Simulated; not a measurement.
Reactions of `CC(N)F`.

Computed with an electronic-structure code on PBE0-D4/def2-TZVP structures; ΔE is electronic, products minus reactants. CCSD(T)/CBS adds triple-zeta CCSD(T) − MP2 to the extrapolated MP2 energy (def2 sets, frozen cores). This one scheme is used for every species. DFT in def2-TZVPP. def2 core potentials past Kr. For Te outer-core shells are correlated without core-valence functions, which leaves a few kJ/mol of doubt a bond. One conformer a species, not always the lowest.

```tsv
reaction	CCSD(T)/CBS(def2) (kJ/mol)
`CC(N)F` + `BO` → `BOC(C)F` + NH₃	15
`CC(N)F` + H₂Te → `NC(F)[TeH]` + CH₄	28
`CC(N)F` + `N=C1O[SiH]1O` → `CO[SiH]1OC1=N` + `NCF`	?
`CC(N)F` + `O[SiH](F)[SiH3]` → `CO[SiH](F)[SiH3]` + `NCF`	?
`CC(N)F` + `C#CO` → `C#COC(C)F` + NH₃	15
`CC(N)F` + `OCF` → `NC(F)OCF` + CH₄	6
`CC(N)F` + H₂O → `CC(N)O` + H–F	16
```

Question: Fill in the missing values. (An estimate is asked.)

Answer: The calculation gave: `CC(N)F` + `N=C1O[SiH]1O` → `CO[SiH]1OC1=N` + `NCF`: +73.1 kJ/mol; `CC(N)F` + `O[SiH](F)[SiH3]` → `CO[SiH](F)[SiH3]` + `NCF`: +74.8 kJ/mol.

Largest T1 diagnostic: 0.016, for `N=C1O[SiH]1O`.

Wall times of runs on species here (2 to 12 atoms): PBE0-D4/def2-TZVPP single point (19 runs), 0.15 to 4.4 s each; CCSD(T)/def2-TZVPP single point (19 runs), 0.25 s to 3.9 min each. They ran on 2 to 4 threads of various AMD EPYC, Arm Neoverse and Intel Xeon processors (where recorded). Some hosts were shared with other jobs. The program was a development build.
